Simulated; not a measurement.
Spin states of WC, started linear. Each multiplicity (1, 3, 5, 7) was relaxed separately from this start (or a copy with other small noise):

```xyz
2

W     -0.0279    -0.0383    -1.2002
C      0.0279     0.0383     1.2002
```

Charge 0. Energies are electronic, without zero-point terms. Only these multiplicities were tried. The multiplicity alone is fixed; the spatial state is the one that the search reached.

Results with CAM-B3LYP/def2-TZVP with def2 ECPs (unrestricted):

```
state                          ΔE (kcal/mol)   <S²>  point group     bonding  Hessian
-----------------------------  -------------  -----  -----------  ----------  -------
broken-symmetry M_S = 0 state            4.8   0.91          C∞v  same bonds  minimum
triplet                                  0.0   2.03          C∞v  same bonds  minimum
quintet                                  7.9   6.05          C∞v  same bonds  minimum
septet                                  54.5  12.05          C∞v  same bonds  minimum
```

- broken-symmetry M_S = 0 state: Bonds (Å): W1–C2 1.696.
- triplet: Distances (Å): W1–C2 1.683.
- quintet: Bond lengths (Å): W1–C2 1.735.
- septet: Distances (Å): W1–C2 1.916.

Spin–orbit coupling is left out, which matters for heavy atoms.
broken-symmetry M_S = 0 state: With <S²> = 0.91, this M_S = 0 solution mixes singlet and triplet and is not a pure singlet.
